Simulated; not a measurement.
A basis-limit estimate, worked out

An elementary step of CH10AlNO, closed shell (CH₈AlN ([CH3][AlH2][NH3]) + H₂O → AlNH₆O ([NH3][AlH2][OH]) + CH₄; bonds formed: Al1–O8, C2–H7; bonds broken: Al1–C2, H7–O8). “Start” is the structure reached by relaxing down from the saddle towards the reactants; PBE0-D4/def2-TZVP structures. The saddle:

Al1  (-0.348, 0.124, -0.332)
C2  (1.091, -1.120, -1.365)
H3  (-1.626, -0.825, -0.541)
H4  (-0.124, 1.558, -1.018)
H5  (-1.061, 1.884, 1.684)
N6  (-1.474, 1.052, 1.276)
H7  (1.297, -0.685, 0.139)
O8  (0.987, -0.230, 1.092)
H9  (0.586, -0.828, -2.296)
H10  (2.154, -0.924, -1.558)
H11  (0.957, -2.202, -1.272)
H12  (-2.366, 1.316, 0.871)
H13  (-1.659, 0.388, 2.020)
H14  (1.587, 0.493, 1.298)
(Å)

Computed with an electronic-structure code (basis: def2-TZVPP and def2-QZVPP); correlated methods freeze the cores.

Energies in eV:

| quantity | saddle | start |
| --- | --- | --- |
| Hartree–Fock, triple zeta (X = 3) | -11292.29425 | -11293.73096 |
| Hartree–Fock, quadruple zeta (X = 4) | -11292.72754 | -11294.16366 |
| MP2 correlation, X = 3 | -21.68029 | -21.22969 |
| MP2 correlation, X = 4 | -23.19449 | -22.74470 |
| CCSD(T) correlation, X = 3 | -23.67195 | -23.27433 |

Task: Work out the barrier at the basis limit: extrapolate Hartree–Fock as E(X) = E∞ + A exp(−7.88 √X) and the MP2 correlation as E(X) = E∞ + B X^−2.97 (the exponents that Neese and Valeev fitted for def2-TZVPP and QZVPP), then add CCSD(T) − MP2 in triple zeta.

Result: Each step is linear, so take the differences first (saddle − start): Hartree–Fock 1.43671 (X = 3) and 1.43612 (X = 4); MP2 correlation -0.45060 and -0.44979; CCSD(T) correlation -0.39762.
Two points give E∞ = E(4) + w [E(4) − E(3)], with w = 1/(exp(7.88 (2 − √3)) − 1) = 0.1377 for Hartree–Fock and w = 1/((4/3)^2.97 − 1) = 0.7407 for the correlation.
Hartree–Fock: 1.43612 + 0.1377 × (-0.00059) = 1.4360 eV.
MP2 correlation: -0.44979 + 0.7407 × 0.00081 = -0.4492 eV.
CCSD(T) − MP2: -0.39762 − (-0.45060) = 0.0530 eV.
Sum: 1.4360 + (-0.4492) + 0.0530 = 1.0398 eV, or 23.98 kcal/mol. Plain CCSD(T) in triple zeta gives 1.0391 eV, so the larger basis shifts the result by 0.0007 eV.

No T1 diagnostic of these runs exceeds 0.010.

Labels in which every atom is bracketed show which atoms are joined, not bond orders.

For scale, one of the runs: CCSD(T)/def2-TZVPP, 275 basis functions, launched by `dft run in.yaml --threads 8 --pin off --events-out ev --progress --plain --max-ram 19148MiB`. The run took 110 s on 8 CPU threads of an Arm Neoverse V1 (shared host), with 7.5 GiB of host memory at its peak.
